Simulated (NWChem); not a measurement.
|  | SMILES | formula | geometry optimised at |
|---|---|---|---|
| A | C=COC | C3H6O | PBE0/def2-SVP |
| B | F[SiH2]O[SiH2]Cl | Si2H4OClF | PBE-D3(BJ)/def2-SVP |
| C | CO[Si]C | C2H6OSi, singlet | B3LYP/6-31G* (spherical d) |
| D | [Cl][Pb][Br] | PbBrCl, singlet | PBE0/def2-SVP |

Question: Rank by lowest singlet excitation energy, lowest first, as NWChem gives it at PBE/def2-SVP, TDA; def2 core potentials past Kr. Flexible species stand in one conformer each, which need not be the lowest.

Answer: D (2.96 eV), C (3.51 eV), A (6.35 eV), B (7.14 eV)
